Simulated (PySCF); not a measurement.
`O=C(O)CC1=C[C@@H](F)C1`, C₆H₇FO₂

Molfile (atoms numbered from 1):
```
C6H7FO2
     RDKit          3D

 16 16  0  0  0  0  0  0  0  0999 V2000
    1.4123    0.1758   -1.9851 O   0  0  0  0  0  0  0  0  0  0  0  0
    1.8447   -0.3893   -1.0204 C   0  0  0  0  0  0  0  0  0  0  0  0
    3.0847   -0.8917   -0.9686 O   0  0  0  0  0  0  0  0  0  0  0  0
    1.1125   -0.6366    0.2828 C   0  0  0  0  0  0  0  0  0  0  0  0
   -0.2929   -0.1626    0.2429 C   0  0  0  0  0  0  0  0  0  0  0  0
   -1.4893   -0.7417    0.3517 C   0  0  0  0  0  0  0  0  0  0  0  0
   -2.2357    0.5419    0.1020 C   0  0  1  0  0  0  0  0  0  0  0  0
   -3.0229    0.9870    1.1378 F   0  0  0  0  0  0  0  0  0  0  0  0
   -0.8465    1.2228    0.0130 C   0  0  0  0  0  0  0  0  0  0  0  0
    3.5549   -0.7309   -1.8021 H   0  0  0  0  0  0  0  0  0  0  0  0
    1.1573   -1.7050    0.5031 H   0  0  0  0  0  0  0  0  0  0  0  0
    1.6700   -0.1098    1.0635 H   0  0  0  0  0  0  0  0  0  0  0  0
   -1.8363   -1.7397    0.5395 H   0  0  0  0  0  0  0  0  0  0  0  0
   -2.8527    0.5840   -0.7996 H   0  0  0  0  0  0  0  0  0  0  0  0
   -0.6047    1.6713   -0.9480 H   0  0  0  0  0  0  0  0  0  0  0  0
   -0.6632    1.9335    0.8161 H   0  0  0  0  0  0  0  0  0  0  0  0
  1  2  2  0
  2  3  1  0
  2  4  1  0
  4  5  1  0
  5  6  2  0
  6  7  1  0
  7  8  1  0
  7  9  1  0
  9  5  1  0
  3 10  1  0
  4 11  1  0
  4 12  1  0
  6 13  1  0
  7 14  1  6
  9 15  1  0
  9 16  1  0
M  END
```

Level of theory: quadratic response wB97X-D/def2-SVPD first hyperpolarisability, Taylor convention, gas phase in PySCF. Geometry: GFN2-xTB.

Task: Give the tensor of the second harmonic β(−2ω;ω,ω) at 800 nm in the axes of these coordinates.

Result: In au, Taylor convention; rows are the first index (the induced dipole):
```tsv
	xx	yy	zz	xy	xz	yz
x	-38.0	+12.1	-38.4	+0.1	+37.5	-5.4
y	-1.1	+47.9	+8.8	+9.5	-4.9	-10.0
z	+39.1	-10.3	+25.7	-5.4	-40.0	+8.9
```
Norm of βᵢ = ⅓ Σⱼ (βᵢⱼⱼ + βⱼᵢⱼ + βⱼⱼᵢ): 102.8 au, hyper-Rayleigh value 46.6 au.

Timing: the PySCF run behind this (16 atoms in its input) took 83 s of wall time on one thread of Arm Neoverse N1, with a peak memory of 1 GiB. The host was shared with other jobs.
